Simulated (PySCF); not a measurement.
Species: [PtH(CO)3]-, C3HO3Pt (charge -1 and singlet state).
Structure used (PBE0-D3(BJ)/def2-SVP), in Å, numbered top down from 1:
```xyz
8
C3HO3Pt angstrom
Pt     0.031   -0.013    0.078
H      0.085   -0.021    1.755
C      1.919    0.006   -0.310
O      3.069    0.017   -0.446
C     -0.950    1.615   -0.236
O     -1.554    2.598   -0.338
C     -0.934   -1.649   -0.241
O     -1.527   -2.638   -0.347
```

The closed-shell ground state was solved at several levels (PySCF, density fitting, gas phase). Atoms past krypton carry effective core potentials; spin–orbit coupling is left out. The geometry's basis has no diffuse functions, a weakness for an anion. No diffuse functions stand in pcSseg-1 (def2-TZVP on Pt), which bears on an anion's orbital energies.

```tsv
level	basis functions	HOMO (eV)	LUMO (eV)	gap (eV)
PBE0/pcSseg-1 (def2-TZVP on Pt)	147	-1.00	3.79	4.79
CAM-B3LYP/def2-SVPD	172	-2.15	4.73	6.88
```

Task: What might KT2/pcSseg-1 (def2-TZVP on Pt) (147 basis functions) give for the same quantities?

Result: HOMO -0.23 eV, LUMO 2.86 eV, gap 3.09 eV.

Task: Over all these levels, which gives the widest orbital gap and which the narrowest?

Result: CAM-B3LYP/def2-SVPD (range-separated hybrid) has the widest, 6.88 eV, and KT2/pcSseg-1 (def2-TZVP on Pt) (GGA) the narrowest, 3.09 eV. Functional and basis both differ between the two, so the spread mixes both effects.

Wall times with 8 atoms in the input: KT2/pcSseg-1 Pt:def2-TZVP NMR shielding, 19 s; PBE0/pcSseg-1 Pt:def2-TZVP NMR shielding, 20 s; TDDFT CAM-B3LYP/def2-SVPD, 40 s. They ran on one thread of Arm Neoverse V2. Each time covers all that its run computed. The hosts were shared, so the times are rough.
